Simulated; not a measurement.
Calculated with an electronic-structure code (gas phase, PBE0-D4/def2-TZVP geometries, no zero-point term in ΔE). CBS: MP2 limit from def2 TZ/QZ plus the TZ coupled-cluster correction, frozen cores. Functionals use def2-TZVPP. B3LYP here is the variant with VWN-RPA as its local correlation; programs differ in this. Each species was taken in one conformer, which may not be the lowest.

`B[Si](O)(F)[SiH3]` + `COC(O)S` → `BSC(O)OC` + `O[SiH](F)[SiH3]`  (cleavage of the B–Si bond)

```json
{"level": "r2SCAN-D4", "ΔE (kJ/mol)": "-146.8", "difference from CCSD(T)/CBS": "-6.4"}
{"level": "PBE0-D4", "ΔE (kJ/mol)": "-141.2", "difference from CCSD(T)/CBS": "-0.8"}
{"level": "B3LYP-D4", "ΔE (kJ/mol)": "-141.4", "difference from CCSD(T)/CBS": "-1.0"}
{"level": "ωB97X-V", "ΔE (kJ/mol)": "-135.9", "difference from CCSD(T)/CBS": "4.5"}
{"level": "B2PLYP", "ΔE (kJ/mol)": "-143.6", "difference from CCSD(T)/CBS": "-3.2"}
{"level": "PBE", "ΔE (kJ/mol)": "-143.5", "difference from CCSD(T)/CBS": "-3.1"}
{"level": "PBE0", "ΔE (kJ/mol)": "-140.6", "difference from CCSD(T)/CBS": "-0.2"}
{"level": "B3LYP", "ΔE (kJ/mol)": "-140.2", "difference from CCSD(T)/CBS": "0.2"}
{"level": "HF/def2-TZVPP", "ΔE (kJ/mol)": "-128.4", "difference from CCSD(T)/CBS": "12.0"}
{"level": "CCSD/CBS(def2)", "ΔE (kJ/mol)": "-135.6", "difference from CCSD(T)/CBS": "4.8"}
{"level": "CCSD(T)/CBS", "ΔE (kJ/mol)": "-140.4", "difference from CCSD(T)/CBS": "0"}
```

Largest T1 diagnostic among the species: 0.014.

In def2-TZVPP, CCSD(T) changes the Hartree–Fock value by −12.1 kJ/mol (the triples alone add −4.8 kJ/mol) and MP2 changes it by −20.9 kJ/mol.

CCSD(T)/CBS has its own doubt, a few kJ/mol and more with outer-core shells, so smaller differences from it don't rank the levels.

Wall-clock times of runs on species here (9 to 13 atoms): PBE0-D4/def2-TZVPP single point (4 runs), 1.5 to 4.4 s each on 2 to 4 threads, plus one NVIDIA H100 GPU for one of the runs; PBE0-D4/def2-TZVP vibrational analysis, 5 min on 2 threads. They ran on various AMD EPYC, Arm Neoverse and Intel Xeon processors (where recorded). Some hosts and some GPUs were shared, and the program was a development build.
